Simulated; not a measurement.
Atom: palladium atom, Pd, net charge 0, singlet state.

Property: ionisation energy (to the doublet state of charge +1; each state is the SCF solution reached for its spin), in eV. Correlated levels leave the core frozen; radicals and triplets are spin-unrestricted; no spin-orbit term is included. Frozen are the shells of the preceding noble gas and the d and f shells that filled before the atom's block. Past Kr the def2 sets carry scalar-relativistic core potentials. CBS marks a two-point X^-3 extrapolation of the correlation energy; Hartree-Fock from the larger set. The bracket is a focal-point correction in the basis named.

| level | program | ionisation energy (eV) |
|---|---|---|
| HF/def2-TZVPPD | unnamed code | 6.23 |
| HF/def2-QZVPPD | unnamed code | 6.25 |
| SVWN5/def2-TZVPD | unnamed code | 9.18 |
| r2SCAN/def2-TZVPD | unnamed code | 8.37 |
| B3LYP/def2-TZVPD | unnamed code | 8.57 |
| PBE0/def2-TZVPD | unnamed code | 8.35 |
| BHLYP/def2-TZVPD | unnamed code | 7.98 |
| CAM-B3LYP/def2-TZVPD | unnamed code | 8.45 |
| B2PLYP/def2-TZVPD | unnamed code | 8.23 |
| MP2/def2-QZVPPD | unnamed code | 8.67 |
| MP2/CBS(def2-TZVPPD,def2-QZVPPD) | unnamed code | 8.85 |
| RI-MP2/def2-TZVPPD | unnamed code | 8.40 |
| RI-MP2/def2-QZVPPD | unnamed code | 8.67 |
| SCS-MP2/def2-QZVPPD | unnamed code | 8.43 |
| CCSD/def2-TZVPPD | unnamed code | 7.90 |
| CCSD/def2-QZVPPD | unnamed code | 8.08 |
| CCSD(T)/def2-SVPD | unnamed code | 7.75 |
| CCSD(T)/def2-TZVPPD | unnamed code | 8.05 |
| RI-MP2/CBS(def2-TZVPPD,def2-QZVPPD)+[CCSD(T)-MP2]/def2-SVPD | unnamed code | 8.70 |
| RI-MP2/CBS(def2-TZVPPD,def2-QZVPPD)+[CCSD(T)-MP2]/def2-QZVPPD | unnamed code | 8.48 |
| CCSD(T)/CBS(def2-TZVPPD,def2-QZVPPD) | unnamed code | 8.47 |

The program is an electronic-structure code.
